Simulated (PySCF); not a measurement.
Delta-SCF ions had no search for a lower state. Excitations are Tamm–Dancoff values on a coarser integration grid. The basis has no diffuse functions, so Rydberg states are missing or too high.

Cartesian coordinates (Å):
```xyz
28

C     -2.8738    -0.8961    -0.5523
N     -1.5934    -1.2603    -0.0162
C     -1.4919    -2.6452     0.3465
In    -0.0003    -0.0001     0.0010
N      1.8849    -0.7521     0.0870
C      3.0088     0.0190     0.5365
C      2.2427    -2.0306    -0.4580
N     -0.2963     2.0066     0.1102
C     -1.5519     2.5868     0.4930
C      0.6658     2.9656    -0.3524
H     -2.9095     0.1718    -0.8190
H     -3.6957    -1.0799     0.1727
H     -3.1315    -1.4684    -1.4702
H     -0.5079    -2.8741     0.7846
H     -2.2547    -2.9287     1.1030
H     -1.6373    -3.3311    -0.5171
H      3.7264     0.2557    -0.2798
H      3.5889    -0.5177     1.3173
H      2.6883     0.9754     0.9783
H      2.7685    -2.6670     0.2858
H      2.9215    -1.9471    -1.3348
H      1.3541    -2.5888    -0.7917
H     -2.0614     3.1098    -0.3462
H     -1.4273     3.3393     1.3009
H     -2.2477     1.8228     0.8734
H      0.3113     3.5325    -1.2409
H      0.9069     3.7213     0.4258
H      1.6125     2.4806    -0.6376
```
Charge 0, spin multiplicity 1.

Q: What S1 oscillator strength, S1–T1 gap (TDA) and vertical ionisation energy (Delta-SCF) does PySCF with PBE0-D4/def2-TZVP // PBE0-D4/def2-SVP give?

A: 
```json
{
  "S1 oscillator strength": "0.009",
  "S1–T1 gap (TDA)": "0.38 eV",
  "vertical ionisation energy (Delta-SCF)": "7.12 eV"
}
```
